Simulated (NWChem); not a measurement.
# Al$_{2}$H$_{6}$O$_{4}$; SMILES of its parts [OH][AlH][OH].[OH][AlH][OH]

```xyz
12

Al     1.3738     0.0007     0.0329
Al    -1.1967    -0.0512    -0.0271
H      0.0402     1.1617     0.0900
O      2.1988    -0.0110     1.5334
H      1.8304     0.3760     2.3416
O      2.2667     0.0472    -1.4275
H      1.9525    -0.3538    -2.2516
H      0.0923    -1.2131    -0.0853
O     -1.9884     0.0418     1.4997
H     -2.6950    -0.5792     1.7368
O     -1.9121    -0.1746    -1.5889
H     -2.6315     0.4176    -1.8591
```
Atoms are numbered in this order, from 1.

Program: NWChem. Pople sets run with spherical d functions. STO-3G and 3-21G are far too small for this property and stand as cheap habits. Geometry: optimised at PBE-D3(BJ)/def2-SVP. Field at 589 nm.

Task: Order these by “isotropic polarisability (bohr³)”, lowest first: B3LYP/def2-SVPD; B3LYP/STO-3G; B3LYP/6-31G*.

Result: B3LYP/STO-3G (36.6), B3LYP/6-31G* (55.4), B3LYP/def2-SVPD (69.6)
